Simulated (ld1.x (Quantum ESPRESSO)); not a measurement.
**What the settings do to the PAW potential of Hf (Z = 72)**

Base potential:

hafnium (Hf), PAW, made with ld1.x (Quantum ESPRESSO) 7.5 (PBE, scalar-relativistic). Core [Kr] 4d10, reference 4f13 5s2 5p6 5d3 6s2 6p0. Waves: 5s (bound): rcut 1.75, rcutus 2.05 bohr; 6s (bound): rcut 1.75, rcutus 2.05 bohr; 5p (bound): rcut 1.95, rcutus 2.40 bohr; 6p (bound, empty): rcut 1.95, rcutus 2.40 bohr; 5d (bound): rcut 1.50, rcutus 1.85 bohr; 5d channel at 2.8 Ry: rcut 1.50, rcutus 1.85 bohr; 4f (bound): rcut 0.70, rcutus 0.85 bohr; 4f channel at 1.65 Ry: rcut 0.70, rcutus 0.85 bohr. Local part: all-electron potential smoothed inside 1.25 bohr (lloc = -1). Core correction: Bessel-smoothed model core, default radius (core density twice the valence density). Augmentation charge: PSQ, inside the norm-conserving radii.

Cutoffs, loose and tight: the cutoffs (Ry, on a coarse ladder) from which the occupation-weighted sum of valence levels, in a spherical-Bessel basis at the reference potential, stays within 10 and 1 mRy of its value at 400 Ry. They do not see the model core or the augmentation charge, which bear on the density cutoff. Test errors are all-electron minus pseudo excitation energies from the reference, over the configurations 4f14 5s2 5p6 5d2 6s2 6p0; 4f14 5s2 5p6 5d2 6s1 6p0; 4f14 5s2 5p6 5d2 6s0 6p0; 4f14 5s2 5p5 5d2 6s2 6p0; 4f13 5s2 5p6 5d2 6s2 6p0; 4f14 5s2 5p6 5d2 6s1 6p1; 4f14 5s2 5p6 5d2 6s1.5 6p0. A dash means not determined; rows that change the core or the reference have their own tests.

A true bound ghost makes a file unfit for plane-wave use even where its test errors are small: the radial tests pick states by their node count and pass the ghost by.

Cutoffs are not given where the Bessel-basis levels miss the radial ones by over 6 mRy, ghosts where they miss by over 20 mRy; a channel whose overlap is not positive is not tested.

A file whose overlap is not positive is unfit for use, and its test errors describe a broken file.

| change | outcome | bound ghosts | largest test error (meV) |
| --- | --- | --- | --- |
| base | generated, overlap not positive | s (p, d not tested, overlap not positive) | test run stopped at test 1 of 7 (negative rho) |
| waves 4f (bound): rcut 0.70, rcutus 0.76 bohr; 4f channel at 1.65 Ry: rcut 0.70, rcutus 0.76 bohr | generated, overlap not positive | s (p, d not tested, overlap not positive) | test run stopped at test 1 of 7 (negative rho) |
| augmentation BESSEL, radius 0.55 bohr | generated, overlap not positive | s (p, d not tested, overlap not positive) | test run stopped at test 1 of 7 (negative rho) |
| wave 4f channel at 1.65 Ry: rcut 0.70, rcutus 0.85 bohr becomes 4f channel at -0.25 Ry: rcut 0.70, rcutus 0.85 bohr | generated, overlap not positive | s (p, d not tested, overlap not positive) | test run stopped at test 1 of 7 (negative rho) |
| functional LDA (PZ) | generated, overlap not positive | s (p, d not tested, overlap not positive) | test run stopped at test 1 of 9 (negative rho) |

**Question.** What comes out with this change to the base: core [Kr] 4d10 4f14, valence charge 12; reference 5s2 5p6 5d2.5 6s1.5 6p0; waves now 5s (bound): rcut 1.80, rcutus 2.05 bohr; 6s (bound): rcut 1.80, rcutus 2.05 bohr; 5p (bound): rcut 1.75, rcutus 2.10 bohr; 6p (bound): rcut 1.75, rcutus 2.10 bohr; 5d (bound): rcut 2.60, rcutus 3.40 bohr; 5d channel at 2.8 Ry: rcut 2.60, rcutus 3.40 bohr; local potential all-electron potential smoothed inside 1.85 bohr (lloc = -2); core correction a·sin(br)/r model core, default radius (ld1.x builds one for every PAW set, though the input has nlcc=.false.)?

**Answer.** outcome: failed: new_paw_hamiltonian: negative rho. Cause: the spherical valence density built from the smooth waves and the augmentation charge turned negative at some radius.

**Question.** What comes out with this change to the base: type TM; waves now 5s (bound): rc 2.05 bohr; 5p (bound): rc 2.40 bohr; 5d (bound): rc 1.85 bohr; 4f (bound): rc 0.85 bohr; local potential all-electron potential smoothed inside 1.25 bohr (lloc = -2)?

**Answer.** outcome: failed: run_pseudo: Errors in PS-KS equation. Cause: the pseudo-atom solver did not find the valence states with the expected number of nodes, which is the usual sign of a ghost state.

Timing: 7 timed runs behind this (2 unconverged or failed) lasted 0.21 to 2.4 s of wall time each (median 1.7 s), on one thread (processor not recorded).
